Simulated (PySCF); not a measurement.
diethyl sulfide (C₄H₁₀S), singlet, geometry from GFN2-xTB; PySCF with HF/6-31G, COSMO(tetrahydrofuran).

The PySCF input:
```python
from pyscf import gto, scf, solvent

mol = gto.M(
    atom='''
C     2.560606   -0.007073   -0.238776
C     1.106287    0.252624   -0.579897
S     0.038089   -0.230263    0.827561
C    -1.553677    0.474351    0.280217
C    -2.193098   -0.309231   -0.850637
H     2.850382    0.563015    0.640595
H     3.196441    0.283569   -1.072749
H     2.716469   -1.062629   -0.029508
H     0.930452    1.312665   -0.769247
H     0.802839   -0.330055   -1.450228
H    -1.374642    1.513101   -0.000620
H    -2.182362    0.450852    1.169773
H    -2.314900   -1.350947   -0.563325
H    -1.582579   -0.265909   -1.749864
H    -3.172224    0.106516   -1.081247
''',
    basis='6-31g',
    charge=0,
    spin=0,
    verbose=4,
)

mf = scf.RHF(mol)
mf = mf.PCM()
mf.with_solvent.method = 'COSMO'
mf.with_solvent.eps = 7.4257
mf.kernel()
```

Problem. Write the output that PySCF gives for this input, abridged.

Solution. 
```
PySCF version 2.14.0

[INPUT] verbose = 4
[INPUT] num. atoms = 15
[INPUT] num. electrons = 50
[INPUT] charge = 0
[INPUT] spin (= nelec alpha-beta = 2S) = 0
[INPUT] symmetry False subgroup None
[INPUT] Mole.unit = angstrom
[INPUT] Symbol           X                Y                Z      unit          X                Y                Z       unit  Magmom
[INPUT]  1 C      2.560606000000  -0.007073000000  -0.238776000000 AA    4.838844052918  -0.013366032879  -0.451221245119 Bohr   0.0
[INPUT]  2 C      1.106287000000   0.252624000000  -0.579897000000 AA    2.090579445167   0.477390172492  -1.095846510457 Bohr   0.0
[INPUT]  3 S      0.038089000000  -0.230263000000   0.827561000000 AA    0.071977778359  -0.435134006621   1.563863641371 Bohr   0.0
[INPUT]  4 C     -1.553677000000   0.474351000000   0.280217000000 AA   -2.936024016036   0.896393476914   0.529533385447 Bohr   0.0
[INPUT]  5 C     -2.193098000000  -0.309231000000  -0.850637000000 AA   -4.144354584331  -0.584361899225  -1.607470961422 Bohr   0.0
[INPUT]  6 H      2.850382000000   0.563015000000   0.640595000000 AA    5.386441330390   1.063944154022   1.210549106766 Bohr   0.0
[INPUT]  7 H      3.196441000000   0.283569000000  -1.072749000000 AA    6.040398063331   0.535867747417  -2.027201810401 Bohr   0.0
[INPUT]  8 H      2.716469000000  -1.062629000000  -0.029508000000 AA    5.133382435871  -2.008077782020  -0.055762038484 Bohr   0.0
[INPUT]  9 H      0.930452000000   1.312665000000  -0.769247000000 AA    1.758299452054   2.480577343302  -1.453666152143 Bohr   0.0
[INPUT] 10 H      0.802839000000  -0.330055000000  -1.450228000000 AA    1.517145832120  -0.623713556043  -2.740533738176 Bohr   0.0
[INPUT] 11 H     -1.374642000000   1.513101000000  -0.000620000000 AA   -2.597696899324   2.859346488806  -0.001171630197 Bohr   0.0
[INPUT] 12 H     -2.182362000000   0.450852000000   1.169773000000 AA   -4.124066484658   0.851986802712   2.210550597911 Bohr   0.0
[INPUT] 13 H     -2.314900000000  -1.350947000000  -0.563325000000 AA   -4.374527005756  -2.552919838803  -1.064529969121 Bohr   0.0
[INPUT] 14 H     -1.582579000000  -0.265909000000  -1.749864000000 AA   -2.990640880488  -0.502495184057  -3.306763715236 Bohr   0.0
[INPUT] 15 H     -3.172224000000   0.106516000000  -1.081247000000 AA   -5.994634565772   0.201286067884  -2.043260703008 Bohr   0.0

nuclear repulsion = 236.156183540706
number of shells = 47
number of NR pGTOs = 174
number of NR cGTOs = 69
basis = 6-31g
ecp = {}

******** <class 'pyscf.solvent._attach_solvent.PCMRHF'> ********
method = PCMRHF
initial guess = minao
damping factor = 0
level_shift factor = 0
DIIS = <class 'pyscf.scf.diis.CDIIS'>
diis_start_cycle = 1
diis_space = 8
diis_damp = 0
SCF conv_tol = 1e-09
SCF conv_tol_grad = None
SCF max_cycles = 50
direct_scf = True
direct_scf_tol = 1e-13
******** <class 'pyscf.solvent.pcm.PCM'> (In testing) ********

WARN: PCM is an experimental feature. It is still in testing.
Features and APIs may be changed in the future.

lebedev_order = 29 (302 grids per sphere)
eps = 7.4257
frozen = False
Set gradient conv threshold to 3.16228e-05
Initial guess from minao.
PCM E_diel = -0.00033644358689491
Solvent Energy = -0.00033644358689491
init E= -555.428329227032
  HOMO = -0.242632666248414  LUMO = 0.101953658335268  gap/eV = 9.37667
PCM E_diel = -0.00889207748026242
Solvent Energy = -0.00889207748026242
cycle= 1 E= -554.65954903746  delta_E= 0.769  |g|= 0.353  |ddm|= 3.19
  HOMO = -0.330967686105902  LUMO = 0.17915385296869  gap/eV = 13.88111
PCM E_diel = -0.00580656517377378
Solvent Energy = -0.00580656517377378
cycle= 2 E= -554.703469660571  delta_E= -0.0439  |g|= 0.143  |ddm|= 0.644
  HOMO = -0.338494831998004  LUMO = 0.193234700012017  gap/eV = 14.46910
PCM E_diel = -0.00630086708835691
Solvent Energy = -0.00630086708835691
cycle= 3 E= -554.7087788441  delta_E= -0.00531  |g|= 0.0328  |ddm|= 0.185
  HOMO = -0.338664782575926  LUMO = 0.193803731182128  gap/eV = 14.48921
PCM E_diel = -0.00611864561071267
Solvent Energy = -0.00611864561071267
cycle= 4 E= -554.70926882844  delta_E= -0.00049  |g|= 0.00342  |ddm|= 0.0759
  HOMO = -0.338708595503062  LUMO = 0.193913679682352  gap/eV = 14.49339
PCM E_diel = -0.00609268124274746
Solvent Energy = -0.00609268124274746
cycle= 5 E= -554.709277144697  delta_E= -8.32e-06  |g|= 0.000852  |ddm|= 0.0133
  HOMO = -0.338935849982245  LUMO = 0.193873823214871  gap/eV = 14.49849
PCM E_diel = -0.00608381786681728
Solvent Energy = -0.00608381786681728
cycle= 6 E= -554.709277584591  delta_E= -4.4e-07  |g|= 0.000303  |ddm|= 0.00244
  HOMO = -0.338958583922474  LUMO = 0.193885103130317  gap/eV = 14.49942
PCM E_diel = -0.00607800878923303
Solvent Energy = -0.00607800878923303
cycle= 7 E= -554.709277653206  delta_E= -6.86e-08  |g|= 7.48e-05  |ddm|= 0.000983
  HOMO = -0.338958955271087  LUMO = 0.193888307188482  gap/eV = 14.49951
PCM E_diel = -0.00607567933339239
Solvent Energy = -0.00607567933339239
cycle= 8 E= -554.709277658098  delta_E= -4.89e-09  |g|= 1.88e-05  |ddm|= 0.000272
  HOMO = -0.338965520216145  LUMO = 0.193884822697793  gap/eV = 14.49960
PCM E_diel = -0.00607539960014069
Solvent Energy = -0.00607539960014069
cycle= 9 E= -554.709277658302  delta_E= -2.03e-10  |g|= 5.45e-06  |ddm|= 5.01e-05
  HOMO = -0.338965646880927  LUMO = 0.193884922094767  gap/eV = 14.49960
PCM E_diel = -0.00607532313116971
Solvent Energy = -0.00607532313116971
Extra cycle  E= -554.709277658319  delta_E= -1.75e-11  |g|= 2.38e-06  |ddm|= 1.6e-05
converged SCF energy = -554.709277658319
```
